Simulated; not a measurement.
Geometry optimisation, DFT r2SCAN, scalar-relativistic, plane waves, PAW.

Input file:

```yaml
crystal:
  lattice:
    - [7.67918, 0.0, 0.0]
    - [3.83959, 6.650365, 0.0]
    - [0.0, 0.0, 16.418765]
  atoms:
    - { symbol: H, position: [0.1666667, 0.1666667, 0.0609059] }
    - { symbol: H, position: [0.6666667, 0.1666667, 0.0609059] }
    - { symbol: H, position: [0.1666667, 0.6666667, 0.0609059] }
    - { symbol: H, position: [0.6666667, 0.6666667, 0.0609059] }
    - { symbol: Si, position: [0.1666667, 0.1666667, 0.1522648] }
    - { symbol: Si, position: [0.6666667, 0.1666667, 0.1522648] }
    - { symbol: Si, position: [0.1666667, 0.6666667, 0.1522648] }
    - { symbol: Si, position: [0.6666667, 0.6666667, 0.1522648] }
    - { symbol: Si, position: [-0.1666667, 0.3333333, 0.2] }
    - { symbol: Si, position: [0.3333333, 0.3333333, 0.2] }
    - { symbol: Si, position: [-0.1666667, 0.8333333, 0.2] }
    - { symbol: Si, position: [0.3333333, 0.8333333, 0.2] }
    - { symbol: Si, position: [-0.1666667, 0.3333333, 0.3432056] }
    - { symbol: Si, position: [0.3333333, 0.3333333, 0.3432056] }
    - { symbol: Si, position: [-0.1666667, 0.8333333, 0.3432056] }
    - { symbol: Si, position: [0.3333333, 0.8333333, 0.3432056] }
    - { symbol: Si, position: [0.0, 0.0, 0.3909408] }
    - { symbol: Si, position: [0.5, 0.0, 0.3909408] }
    - { symbol: Si, position: [0.0, 0.5, 0.3909408] }
    - { symbol: Si, position: [0.5, 0.5, 0.3909408] }
    - { symbol: Si, position: [0.410808, 0.9166563, 0.5109255] }
    - { symbol: Cl, position: [0.6366576, 0.710466, 0.586936] }
    - { symbol: Cl, position: [0.1849583, 1.1228465, 0.586936] }
basis:
  ecutwfc: 500.0
kpoints:
  mp_grid: { grid: [2, 2, 1] }
hamiltonian:
  xc: r2scan
  pseudopotentials: { kind: paw, paw: { folder: soft_1 } }
scf:
  occupations: { method: fermi_dirac, width: 0.05 }
  lower_state_search: "off"
relax:
  f_tol: 0.03
  max_steps: 60
  adjacent_minimum: "off"
  constraints: [{ sites: [0, 1, 2, 3, 4, 5, 6, 7] }]
```

Command:

```bash
$ dft run input.yaml --threads 2 --pin off --max-ram 5120MiB --backend cpu --events-out ev --progress --plain --runs-dir out
```

Question: Where does it end, and by what steps?

Answer: It converged. Limits of this set-up: coarse k mesh, thin slab, slab without dipole correction, no dispersion correction for a molecule that may bind weakly. After 23 steps the energy has fallen by 2.215 eV; Cl23 moved furthest, 2.47 Å. Joined: Si19–Cl22 (4.03 → 2.25 Å), Si20–Si21 (3.52 → 2.40 Å).

```json
{"step": "0", "energy less start (eV)": "0.0000", "largest force component (eV/Å)": "0.899", "accepted": "yes"}
{"step": "1", "energy less start (eV)": "-0.4513", "largest force component (eV/Å)": "0.616", "accepted": "yes"}
{"step": "2", "energy less start (eV)": "-0.7674", "largest force component (eV/Å)": "0.469", "accepted": "yes"}
{"step": "3", "energy less start (eV)": "-0.9685", "largest force component (eV/Å)": "0.506", "accepted": "yes"}
{"step": "4", "energy less start (eV)": "-1.1368", "largest force component (eV/Å)": "0.579", "accepted": "yes"}
{"step": "5", "energy less start (eV)": "-1.3303", "largest force component (eV/Å)": "0.595", "accepted": "yes"}
{"step": "6", "energy less start (eV)": "-1.4867", "largest force component (eV/Å)": "0.608", "accepted": "yes"}
{"step": "7", "energy less start (eV)": "-1.5885", "largest force component (eV/Å)": "0.498", "accepted": "yes"}
{"step": "8", "energy less start (eV)": "-1.6644", "largest force component (eV/Å)": "0.415", "accepted": "yes"}
{"step": "9", "energy less start (eV)": "-1.7271", "largest force component (eV/Å)": "0.290", "accepted": "yes"}
{"step": "10", "energy less start (eV)": "-1.7788", "largest force component (eV/Å)": "0.168", "accepted": "yes"}
{"step": "11", "energy less start (eV)": "-1.8186", "largest force component (eV/Å)": "0.115", "accepted": "yes"}
{"step": "12", "energy less start (eV)": "-1.8543", "largest force component (eV/Å)": "0.128", "accepted": "yes"}
{"step": "13", "energy less start (eV)": "-1.9026", "largest force component (eV/Å)": "0.137", "accepted": "yes"}
{"step": "14", "energy less start (eV)": "-1.9731", "largest force component (eV/Å)": "0.243", "accepted": "yes"}
{"step": "15", "energy less start (eV)": "-2.0710", "largest force component (eV/Å)": "0.381", "accepted": "yes"}
{"step": "16", "energy less start (eV)": "-2.1607", "largest force component (eV/Å)": "0.320", "accepted": "yes"}
{"step": "17", "energy less start (eV)": "-2.1638", "largest force component (eV/Å)": "0.969", "accepted": "yes"}
{"step": "18", "energy less start (eV)": "-2.2057", "largest force component (eV/Å)": "0.265", "accepted": "yes"}
{"step": "19", "energy less start (eV)": "-2.1967", "largest force component (eV/Å)": "0.194", "accepted": "no"}
{"step": "20", "energy less start (eV)": "-2.2074", "largest force component (eV/Å)": "0.121", "accepted": "yes"}
{"step": "21", "energy less start (eV)": "-2.2145", "largest force component (eV/Å)": "0.037", "accepted": "yes"}
{"step": "22", "energy less start (eV)": "-2.2147", "largest force component (eV/Å)": "0.042", "accepted": "yes"}
{"step": "23", "energy less start (eV)": "-2.2147", "largest force component (eV/Å)": "0.008", "accepted": "yes"}
```

```xyz
23
Lattice="7.6792 0.0000 0.0000 3.8396 6.6504 0.0000 0.0000 0.0000 16.4188" Properties=species:S:1:pos:R:3
H 1.920 1.108 1.000
H 5.759 1.108 1.000
H 3.840 4.434 1.000
H 7.679 4.434 1.000
Si 1.920 1.108 2.500
Si 5.759 1.108 2.500
Si 3.840 4.434 2.500
Si 7.679 4.434 2.500
Si 0.000 2.214 3.237
Si 3.849 2.211 3.387
Si 1.922 5.544 3.238
Si 5.751 5.547 3.165
Si 0.001 2.107 5.571
Si 3.909 2.177 5.910
Si 2.015 5.597 5.571
Si 5.597 5.635 5.445
Si -0.001 0.001 6.683
Si 3.780 -0.189 6.341
Si 1.888 3.344 6.223
Si 5.893 3.471 6.340
Si 7.008 4.820 7.982
Cl 9.049 3.642 8.393
Cl 6.465 5.130 9.931
```

Whether the end is a true minimum wasn't checked by a vibrational analysis.

The run took 18 min on 2 threads of Arm Neoverse V1, with other jobs on the host, peak memory 2.9 GiB.
